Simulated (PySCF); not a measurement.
The aim was a calculation of pivalic acid (C₅H₁₀O₂), singlet, geometry from GFN2-xTB with R2SCAN/3-21G (PySCF).

PySCF was given this input:
```python
from pyscf import gto, scf, dft

mol = gto.M(
    atom='''
C    -0.87672670    0.24345342    1.51819403
C    -0.55370175    0.14503550    0.02301938
C    -1.51751436   -0.81736050   -0.66854879
C    -0.62795616    1.53304407   -0.62312062
C     0.86734031   -0.37620254   -0.12580056
O     1.77006440    0.42386387    0.46090879
O     1.18995166   -1.38384948   -0.69516848
H    -0.18253916    0.91720958    2.01363029
H    -1.88755873    0.62177436    1.65096005
H    -2.53869621   -0.45806602   -0.57080376
H    -1.44749951   -1.80722078   -0.22507995
H    -1.27334851   -0.90444702   -1.72410032
H     0.06775485    2.21469776   -0.14079788
H    -0.38309839    1.47461697   -1.68151429
H    -1.63501299    1.93093519   -0.52285011
H     2.66064960    0.05797695    0.34402125
''',
    basis='3-21g',
    verbose=4,
)

mf = dft.RKS(mol)
mf.xc = 'r2scan'
mf.kernel()
```

The log (banner, timings and long lists left out):

```
Traceback (most recent call last):
  File "input.py", line 3, in <module>
  File "site-packages/pyscf/gto/mole.py", line 119, in M
  File "site-packages/pyscf/gto/mole.py", line 2604, in build
  File "site-packages/pyscf/gto/mole.py", line 2392, in nelec
RuntimeError: Electron number 55 and spin 0 are not consistent
Note mol.spin = 2S = Nalpha - Nbeta, not 2S+1
```

Find the mistake and give the fix.

The line of atom 10 (H) was lost. The program stops before any SCF cycle: `RuntimeError: Electron number 55 and spin 0 are not consistent`. Mend: put the missing hydrogen line back.
```diff
+H    -0.80942748   -0.73541171    1.98815157
```
The mended run converges to -344.93097 Eh.
